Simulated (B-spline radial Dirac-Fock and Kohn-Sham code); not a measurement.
# X-ray lines that fill the M5 vacancy in Es

System: the free einsteinium atom, configuration [Rn] 5f11 7s2.

Input file task.json (cfg lists n, l and occupation; rrms is the nuclear radius in fm):

```json
{"items": [{
  "Z": 99,
  "q": 0,
  "cfg": [[1, 0, 2], [2, 0, 2], [2, 1, 6], [3, 0, 2], [3, 1, 6], [3, 2, 10], [4, 0, 2], [4, 1, 6], [4, 2, 10], [4, 3, 14], [5, 0, 2], [5, 1, 6], [5, 2, 10], [5, 3, 11], [6, 0, 2], [6, 1, 6], [7, 0, 2]],
  "A": 252,
  "rrms": 5.8505,
  "do": ["binding", "quiet", "decay"],
  "holes": ["K", "L1", "L2", "L3", "M1", "M2", "M3", "M4", "M5", "N1", "N2", "N3", "N4", "N5", "N6", "N7"]
}]}
```

Command: `python xray_run.py task.json out`

The computed values come from a radial B-spline solver: a relativistic independent-particle model: LDA orbitals of the hole state, radiative multipoles to third order, Auger rates from the Coulomb interaction with a continuum orbital, Dirac-Fock energies.

```
 line  multipole  energy (eV)  rate (s⁻¹)  share (%)
  Mζ1         E1       3030.7    1.05e+13       2.52
  Mα2         E1            –    1.80e+13       4.34
  Mα1         E1            –    3.53e+14       85.1
M5-O3         E1       4102.2    2.56e+12      0.617
M5-P3         E1       4349.5    3.73e+11     0.0898
M5-O6         E1       4366.6    1.50e+12      0.361
M5-O7         E1       4368.6    2.88e+13       6.95
```

The listed lines hold 100.0 % of the radiative rate. A dash stands for an energy that rests on an unreliable hole state. The radiative width is 0.273 eV in the length form and 0.274 eV in the velocity form; the two differ because the transition energies are not eigenvalue differences of the potential that gave the orbitals.
